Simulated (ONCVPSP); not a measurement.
## revPBE ONCV dataset for indium (In), scalar-relativistic all-electron reference.

* Element: indium
* Generator: ONCVPSP 4.0.1
* Type: optimised norm-conserving Vanderbilt (ONCV)
* Functional: revPBE
* Relativity: scalar-relativistic
* Frozen core: [Kr] 4d10
* Valence charge: 3
* Reference configuration: 5s1.75 5p1.25
* Partial waves: 5s: rc 1.65 bohr, ncon 3, nbas 7, qcut 4.3 1/bohr, 2 projectors, debl 1.8 Ha; 5p: rc 2.55 bohr, ncon 4, nbas 9, qcut 3.4 1/bohr, 2 projectors, debl 2.1 Ha
* Local potential: polynomial inside 1.45 bohr (lpopt 5, dvloc0 -1 Ha)
* Core correction: Teter function, fcfact 4, rcfact 1.8

All-electron outer shells of the reference configuration (revPBE, scalar-relativistic, ld1.x):

```
shell  level (eV)  outermost node (bohr)  outermost maximum (bohr)
   4p      -78.56                   0.42                      0.82
   4d      -19.03                   0.40                      0.94
   5s       -8.40                   1.02                      2.16
   5p       -2.64                   1.14                      2.85
```

(1) Is a potential produced?

Results:

(1) No. ONCVPSP 4.0.1 stopped with "ERROR pspot: first pseudo wave function has node, program will stop": the optimised pseudo-wave of the first projector has a node, so the radial equation cannot be inverted for a potential. It happened in the s channel.

Run time: the ONCVPSP run behind this lasted 0.43 s of wall time on one thread (processor not recorded).
